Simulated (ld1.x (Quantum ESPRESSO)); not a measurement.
uranium (U): TM semilocal pseudisation with PBE, scalar-relativistic reference atom.

```json
{"Element": "uranium (U)", "Generator": "ld1.x (Quantum ESPRESSO) 7.5", "Type": "norm-conserving Troullier–Martins (semilocal form)", "Functional": "PBE", "Relativity": "scalar-relativistic", "Frozen core": "[Xe] 4f14 5d10", "Valence charge": "14", "Reference configuration": "5f3 6s2 6p6 6d1.5 7s1.5 7p0", "Partial waves": "6s (bound): rc 1.65 bohr; 6d (bound): rc 3.95 bohr; 5f (bound): rc 1.60 bohr; 6p (bound): rc 2.20 bohr", "Local potential": "the p channel", "Core correction": "none"}
```

Occupied shells without a wave of their own: 7s. They enter only through the test configuration that unscreens the potential.

All-electron outer shells of the reference configuration (PBE, scalar-relativistic, ld1.x):

| shell | level (eV) | outermost node (bohr) | outermost maximum (bohr) |
| --- | --- | --- | --- |
| 5p | -206.80 | 0.41 | 0.71 |
| 5d | -98.55 | 0.43 | 0.80 |
| 6s | -47.41 | 0.78 | 1.35 |
| 6p | -22.83 | 0.89 | 1.61 |
| 7s | -4.06 | 1.75 | 3.50 |
| 5f | -2.92 | 0.44 | 1.05 |
| 6d | -2.08 | 1.07 | 2.44 |
| 7p | -1.08 | 2.23 | 5.09 |

Results:

```
Cutoffs needed      : 100 Ry and 110 Ry (the cutoffs (Ry, on a coarse ladder) from which the occupation-weighted sum of valence levels, in a spherical-Bessel basis at the reference potential, stays within 10 and 1 mRy of its value at 400 Ry)
Ghost test          : no extra level below or beside the all-electron valence levels (s, d, f, p tested); the semilocal form is local in each channel, so this says nothing of the separable form that plane-wave codes build from it (spherical-Bessel basis up to 400 Ry, 20 bohr box)
Configuration tests : 2 of 7 tests not solved or not reliable; not counted: 5f3 6s2 6p6 6d1 7s1 7p1 (pseudo-atom not self-consistent, printed error -920 eV); 5f4 6s2 6p6 6d0 7s1 7p0 (solver errors, printed error -11.2 eV)
```

Generation and tests took about 7.4 s on one core of a shared server CPU.
